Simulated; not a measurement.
Species: BH$_{5}$S, charge 0, singlet. BH5S (SMILES B.S).
B3LYP-D3(BJ)/def2-TZVP minimum from the program:
```xyz
7

B     -1.2212    -0.6859    -0.0423
H     -1.2348    -1.2061     1.0413
H     -1.9961     0.2243    -0.1696
H     -1.0921    -1.4146    -0.9842
S      0.5157     0.3536     0.0935
H      1.4559    -0.6050    -0.0028
H      0.7226     0.7726    -1.1691
```

Hartree-Fock and CCSD correlation energies in hartree. UHF or UKS for unpaired electrons; spin-orbit terms are left out. Cores are frozen in correlated methods. No relativity.

```json
[
 {"basis": "cc-pV(T+d)Z", "X": "3", "E(HF)": "-425.11788", "E(corr, CCSD)": "-0.36736"},
 {"basis": "cc-pV(Q+d)Z", "X": "4", "E(HF)": "-425.12365", "E(corr, CCSD)": "-0.38656"},
 {"basis": "cc-pV(5+d)Z", "X": "5", "E(HF)": "-425.12488", "E(corr, CCSD)": "withheld"}
]
```

Fit E(corr) = E∞ + A/X³ to X = 3 and 4, predict X = 5, and compare with the run.

A = (-0.36736 - (-0.38656))/(1/27 - 1/64) = 0.8967; E∞ = -0.38656 - A/64 = -0.40057; at X = 5, E∞ + A/125 = -0.39340. The run gave -0.39262, 0.78 mEh above the prediction. The same form on X = 4 and 5 gives E∞ = -0.39898, 1.59 mEh above the first estimate.
